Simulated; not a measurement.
A geometry optimisation was started from the structure below. BFH (intended: SMILES [BH]F), every atom displaced at random, sigma 0.40 A.

```xyz
3

B      0.0916     0.7088     0.6082
F      1.1043     0.0196    -0.7028
H     -1.1959    -0.7283     0.0946
```
Charge 0, spin multiplicity 2.

Task: Describe the outcome of relaxing it with frozen-core CCSD(T)/def2-TZVP, unrestricted.

Result: After 8 energy evaluations the energy has fallen by 102.3 kcal/mol and the intended bonds are there. Against the start: Newly counted as bonds: B1–F2 (1.79 → 1.31 Å), B1–H3 (2.00 → 1.21 Å). The end point (Cs): minimum.

Final geometry:
```xyz
3

B     -0.0321     0.2897     0.2940
F      1.0037     0.1698    -0.4955
H     -0.9716    -0.4594     0.2015
```

At the end point <S²> of the reference = 0.75. Bonds are judged by distance (1.2 times the sum of covalent radii, 1.32 for bridging hydrogen, 1.5 where pieces are held stiffly; atoms across a flat four-ring of two O, N, S or halogen bridges, and doubly bridged s-block atoms, are not joined).
